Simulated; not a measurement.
Initial-state core-level shifts of the radon ion Rn2+ when its valence configuration changes from [Hg] 6p4. Method: Dirac Kohn-Sham, PBE, spin-unpolarised, spherical densities, point nucleus; open shells fill j = l - 1/2 first; computed with a radial shooting solver on a logarithmic mesh with Libxc functionals. Shifts are changes of the shell-averaged eigenvalues in eV (positive: less bound).

valence                         3p       3d       4d       5s
[Xe] 4f14 5d8 6s2 6p6      -15.292  -15.394  -14.793  -13.249
[Xe] 4f14 5d9 6s2 6p5       -7.614   -7.662   -7.381   -6.653
[Xe] 4f14 5d10 6s1 6p5      -2.049   -2.046   -2.040   -1.997
[Xe] 4f14 5d10 6p6          -4.049   -4.044   -4.031   -3.945
[Xe] 4f13 5d10 6s2 6p5     -28.395  -28.292  -22.844  -12.058
[Xe] 4f12 5d10 6s2 6p6     -57.637  -57.444  -46.105  -24.190
[Xe] 4f14 5d9.5 6s2 6p4.5   -3.799   -3.823   -3.687   -3.334

Timing: 8 timed runs behind this took 0.23 to 0.25 s of wall time each (median 0.25 s), on one thread (processor not recorded).
